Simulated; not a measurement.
Calculated with an electronic-structure code (gas phase, PBE0-D4/def2-TZVP geometries, no zero-point term in ΔE). CCSD(T)/CBS is the MP2 limit (def2-TZVPP, def2-QZVPP) plus CCSD(T) − MP2 in def2-TZVPP, frozen cores. This one scheme is used for every species. Functionals use def2-TZVPP. B3LYP here is the variant with VWN-RPA as its local correlation; programs differ in this. One conformer a species, not always the lowest.

`CS[Si]O[SiH3]` + `[OH][Al]([OH])[O][SiH3]` → `[OH][Al]([O][SiH3])[O][SiH3]` + `CS[Si]O`  (ligand exchange at the Si–O bond)

`CS[Si]O[SiH3]`:

Cartesian coordinates in Å:
```
C 2.136 -0.505 0.425
S 1.251 -1.142 1.871
Si -0.835 -0.737 1.623
O -0.861 0.030 0.157
Si -1.929 0.720 -0.889
H 1.435 -0.063 -0.281
H 2.668 -1.329 -0.048
H 2.852 0.246 0.756
H -1.571 2.150 -1.058
H -3.314 0.610 -0.362
H -1.832 0.022 -2.194
```

`[OH][Al]([OH])[O][SiH3]`:

Z-matrix (Å, degrees):
```
Si
O 1 1.624
H 1 1.487 2 110.4
H 1 1.487 2 109.5 3 -119.6
H 1 1.487 2 110.7 3 120.6
Al 2 1.675 1 162.6 3 -69.6
O 6 1.688 2 121.6 1 179.7
O 6 1.685 2 118.9 1 -0.3
H 7 0.955 6 123.0 2 0.0
H 8 0.956 6 122.0 2 -179.9
```

`[OH][Al]([O][SiH3])[O][SiH3]`:

```xyz
13

O     1.680    1.858   -0.945
Al    0.560    0.722   -0.403
O     1.046   -0.397    0.735
Si    1.816   -1.326    1.822
O    -1.010    0.707   -0.987
Si   -2.563    0.289   -1.222
H     1.460    2.522   -1.596
H     0.939   -2.456    2.227
H     2.158   -0.528    3.029
H     3.068   -1.877    1.238
H    -2.782   -0.038   -2.655
H    -2.924   -0.897   -0.399
H    -3.449    1.422   -0.845
```

`CS[Si]O`:

Z-matrix (Å, degrees):
```
C
S 1 1.813
H 1 1.089 2 109.1
H 1 1.089 2 109.1 3 -119.7
H 1 1.092 2 110.5 3 120.1
Si 2 2.146 1 99.6 3 -120.1
O 6 1.649 2 101.1 1 180.0
H 7 0.961 6 121.6 2 -0.0
```

```csv
level,ΔE (kJ/mol),difference from CCSD(T)/CBS
PBE-D4,-13.2,2.3
PBE0-D4,-16.0,-0.5
ωB97X-V,-16.9,-1.4
ωB97M-V,-16.4,-0.9
B2PLYP,-16.1,-0.6
PBE,-15.5,0.0
r2SCAN,-16.8,-1.3
PBE0,-18.1,-2.6
B3LYP,-17.0,-1.5
HF/def2-TZVPP,-22.9,-7.4
SCS-MP2/def2-TZVPP,-16.0,-0.5
CCSD/def2-TZVPP,-16.6,-1.1
CCSD(T)/def2-TZVPP,-15.0,0.5
HF/CBS(def2),-23.3,-7.8
MP2/CBS(def2),-15.5,0.0
CCSD/CBS(def2),-17.1,-1.6
CCSD(T)/CBS,-15.5,0
```

Largest T1 diagnostic among the species: 0.014.

The D4 term adds +3.9 kJ/mol with B3LYP and +2.1 kJ/mol with PBE0; it sums over pairs of atoms, weighted by their polarisabilities, and B3LYP, whose exchange is more repulsive, gets the larger term. In def2-TZVPP, CCSD(T) changes the Hartree–Fock value by +7.8 kJ/mol (the triples alone add +1.6 kJ/mol) and MP2 changes it by +7.9 kJ/mol.

CCSD(T)/CBS has its own doubt, a few kJ/mol and more with outer-core shells, so smaller differences from it don't rank the levels.

Wall-clock times of runs on species here (8 to 13 atoms): PBE-D4/def2-TZVPP single point (4 runs), 2 to 3.2 s each on 2 to 8 threads; wB97X-V/def2-TZVPP single point (4 runs), 6 to 9 s each on 2 to 8 threads; wB97M-V/def2-TZVPP single point (4 runs), 8 to 14 s each on 2 to 8 threads; MP2/def2-QZVPP single point (2 runs), 20 to 25 s each on 4 to 8 threads; PBE0-D4/def2-TZVP relaxation (4 runs), 13 s to 2 min each on 2 to 8 threads, plus one NVIDIA H100 GPU for one of the runs; PBE0-D4/def2-TZVP vibrational analysis (2 runs), 2.1 to 2.8 min each on 4 to 8 threads. They ran on various AMD EPYC, Arm Neoverse and Intel Xeon processors. The hosts and some GPUs were shared with other jobs. The program was a development build.
